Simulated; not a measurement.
Species: Lr51+. Configuration: [Kr] 4d10 4f6.

Calculated with a radial shooting solver on a logarithmic mesh with Libxc functionals: scalar-relativistic Kohn-Sham, SCAN, spin-polarised, spherical densities, finite nucleus; open shells are filled with parallel spins first (spin-orbit coupling, left out, can overturn this in heavy ions); meta-GGA in the generalised Kohn-Sham scheme; Fermi nuclear charge, rms radius 5.95 fm (estimated from 0.836 A^(1/3) + 0.57 fm).

Energy parts (eV):
part                       energy
total                  -973213.65
kinetic                1220467.77
electron-nucleus      -2398755.22
Hartree                 218241.77
exchange-correlation    -13167.96

Orbitals (lengths in bohr, moments of r in powers of bohr; r(90%) holds 90 % of the orbital's charge):
orbital  occ.  eigenvalue (eV)  r(90%)
1s down     1        -156296.9  0.0215
1s up       1        -156296.9  0.0215
2s up       1        -32538.33  0.0753
2s down     1        -32537.51  0.0753
2p up       3        -26262.42  0.0760
2p down     3        -26261.60  0.0760
3s up       1        -10243.96   0.182
3s down     1        -10232.27   0.182
3p up       3        -8533.119   0.195
3p down     3        -8518.974   0.195
3d up       5        -7312.195   0.184
3d down     5        -7300.194   0.184
4s up       1        -4319.998   0.364
4s down     1        -4299.510   0.365
4p up       3        -3729.214   0.396
4p down     3        -3710.825   0.397
4d up       5        -3248.584   0.407
4d down     5        -3229.608   0.408
4f up       6        -2815.315   0.386

The highest occupied level is 4f up at -2815.3 eV. For comparison, the ionisation energy in NIST's Atomic Spectra Database is 2780 eV (theoretical). In exact Kohn-Sham theory the highest level is minus the ionisation energy, but local and semilocal functionals leave it too shallow, through self-interaction and a potential that decays too fast; potentials with the right tail come closer. Summed over all electrons, <r^2> = 2.359 bohr^2, which gives a Langevin (diamagnetic) susceptibility term of -1.87 x 10^-6 cm^3/mol. The electron density at the nucleus is 1.778e+07 e/bohr^3 (large components only). The spin density at the nucleus is -313.3 e/bohr^3 (1s -0.1, 2s -101.1, 3s -794.8, 4s 582.7). Spin moment in Bohr magnetons: 6.

Empty levels of this run are not shown, since the potential may be unsettled where no density lies.

Run time: the calculation behind this needed 0.23 s on one thread (processor not recorded).
